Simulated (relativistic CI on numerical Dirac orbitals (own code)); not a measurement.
# At⁶⁹⁺: sensitivity of the levels to the model

Base calculation: Dirac-Coulomb-Breit CI, KLI orbitals optimised for each configuration, model QED (radiative potential, 1s self-energy scaled to tabulated hydrogen-like ionisation energies), unscaled Slater integrals.

Configurations in the expansion (outside the closed core [Ne]): 3s2.3p4, 3s2.3p3.3d, 3s.3p5, 3p6, 3s.3p4.3d, 3s.3p3.3d2, 3p5.3d, 3s2.3p2.3d.4p, 3s2.3p3.4s, 3s.3p3.3d.4s, 3p5.4s, 3s2.3p3.4p, 3s2.3p2.3d2, 3s2.3p.3d3, 3s.3p2.3d3, 3s2.3p.3d2.4s, 3s2.3p.3d2.4p, 3p4.3d2, 3p3.3d3, 3p3.3d2.4s, 3p3.3d2.4p. Double excitations out of closed p, d and f shells are left out; levels of such configurations are missing from the list, as are those of other unlisted configurations, and high levels can miss mixing partners.

The lowest level and the first level of each name with at least 55 % of one term (blank where a level has no safe partner in the second run):

```tsv
Level	Base (eV)	Shift (eV)
3s2.3p4 3P_2	0.00	0.00
3s2.3p4 1S_0	23.93	+1.42
3s2.3p3.3d 3P°_0	291.77	-1.92
3s2.3p2.3d2 3P_0	605.44	
3s2.3p4 3P_1	685.96	+1.73
3s2.3p4 1D_2	697.04	+2.14
3s.3p5 3P°_2	916.23	-0.43
3s2.3p3.3d 3G°_5	1125.40	-1.68
3s2.3p3.3d 1S°_0	1129.90	+0.27
3s.3p4.3d 3P_0	1227.13
```

At this charge energies of transitions that change n are usually good to better than 1 %, and those within a shell (Δn = 0) to a few per cent.

Task: One thing was changed in a second run, which moved the levels as shown. Which?
A. configuration mixing switched off
B. Breit term removed
C. only the first 3 configurations
D. QED terms removed
E. P86 correlation estimate

Result: C. Only the first 3 configurations. With fewer configurations the levels that remain lose their mixing partners.

LS names give the leading component of a level, which can be under half, so a name can repeat, a term be missing and a line seem to break the LS rules.

Time and hardware: of two timed runs behind this, the shorter needed 0.1 s of wall time and the longer 1.5 s, on one thread of Intel Xeon 6975P-C (Granite Rapids). The hosts were shared, so the times are rough.
